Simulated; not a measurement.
Stepwise reaction of `FC(F)(F)[O][GeH2][O]C(F)(F)F` with hydrogen, as a gas-phase model of exchange steps in deposition or etching. ΔE in kJ/mol.

Calculated with an electronic-structure code (gas phase, PBE0-D4/def2-TZVP geometries, no zero-point term in ΔE). CBS: MP2 limit from def2 TZ/QZ plus the TZ coupled-cluster correction, frozen cores. This one scheme is used for every species. Functionals use def2-TZVPP. B3LYP here is the variant with VWN-RPA as its local correlation; programs differ in this. For Ge outer-core shells are correlated without core-valence functions, which leaves a few kJ/mol of doubt a bond. Scalar relativity is left out up to krypton. One conformer a species, not always the lowest.

| step | reaction | PBE-D4 | B3LYP-D4 | ωB97M-V | CCSD(T)/CBS |
| --- | --- | --- | --- | --- | --- |
| 2 | `FC(F)(F)[O][GeH3]` + H₂ → GeH₄ + `OC(F)(F)F` | 7.9 | 14.4 | 12.5 | 13.2 |

(1) Give the row of step 1, `FC(F)(F)[O][GeH2][O]C(F)(F)F` + H₂ → `FC(F)(F)[O][GeH3]` + `OC(F)(F)F`. (An estimate is asked.)

(2) By hand: ΔE of the 2 steps together at CCSD(T)/CBS.

## Answers

(1) The calculation gave: 
| step | reaction | PBE-D4 | B3LYP-D4 | ωB97M-V | CCSD(T)/CBS |
| --- | --- | --- | --- | --- | --- |
| 1 | `FC(F)(F)[O][GeH2][O]C(F)(F)F` + H₂ → `FC(F)(F)[O][GeH3]` + `OC(F)(F)F` | 11.9 | 17.1 | 15.9 | 16.6 |

(2) (16.6) + (13.2) = 29.8 kJ/mol, or 14.9 kJ/mol a step.

In ΔE the steps differ by no more than 3.4 kJ/mol. All are uphill at CCSD(T)/CBS. PBE-D4 differs from CCSD(T)/CBS by -5.3 to -4.7 kJ/mol a step. Only this route is followed, and other bonds may react first. Isolated molecules leave out the surface, adducts and barriers. Largest T1 diagnostic: 0.012.

Wall times of runs on species here (2 to 13 atoms): PBE-D4/def2-TZVPP single point (5 runs), 0.1 to 4.4 s each on 2 to 4 threads, plus one NVIDIA H100 GPU for one of the runs; PBE0-D4/def2-TZVP vibrational analysis (5 runs), 0.15 s to 3.1 min each on 2 to 4 threads, plus one NVIDIA H100 GPU for one of the runs. They ran on AMD EPYC 7R13 or Arm Neoverse V1 (where recorded). Some hosts and some GPUs were shared with other jobs. The program was a development build.
